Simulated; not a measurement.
Program: an electronic-structure code.

Input file:

```yaml
crystal:
  periodic: [false, false, false]
  atoms:
    - { symbol: Ge, position_ang: [0.045279, -0.0809, 0.023273] }
    - { symbol: H, position_ang: [-0.120458, -0.051206, 1.56164] }
    - { symbol: C, position_ang: [1.842843, -0.003426, -0.652602] }
    - { symbol: H, position_ang: [2.410885, -0.887979, -0.332516] }
    - { symbol: H, position_ang: [1.806019, 0.018444, -1.751147] }
    - { symbol: H, position_ang: [2.349888, 0.903649, -0.295295] }
    - { symbol: O, position_ang: [-0.805937, 1.32104, -0.668003] }
    - { symbol: H, position_ang: [-1.669803, 1.485566, -0.276857] }
    - { symbol: O, position_ang: [-0.646328, -1.597777, -0.599303] }
    - { symbol: H, position_ang: [-1.518289, -1.803809, -0.247691] }
magnetization:
  spin_polarized: true
  initial_magnetization: 1
basis:
  gaussian: { orbitals: def2-SVP }
hamiltonian:
  xc: pbe0
  dispersion: d4
md:
  timestep: 0.5
  n_steps: 25
  ensemble: nve
  temperature: 400.0
  initial_velocities: maxwell_boltzmann
  seed: 155203
  masses: [{ species: H, mass: 2.014 }]
```

Launched with:

```bash
$ dft run input.yaml --threads 2 --pin off --max-ram 3072MiB --backend cpu --events-out ev --progress --plain --runs-dir out
```

**Question.** What happens when this is run?

**Answer.** The input was rejected before any iteration.

```
Error: a molecule whose nuclei and cores have a total charge of 60 cannot have a net charge of 0 together with 1 unpaired electrons
```

Timing: the PBE0-D4/def2-SVP dynamics run behind this (10 atoms in its input) lasted 0.03 s of wall time on 2 threads of Arm Neoverse V1. The host was shared, so the time is rough. The program was a development build.
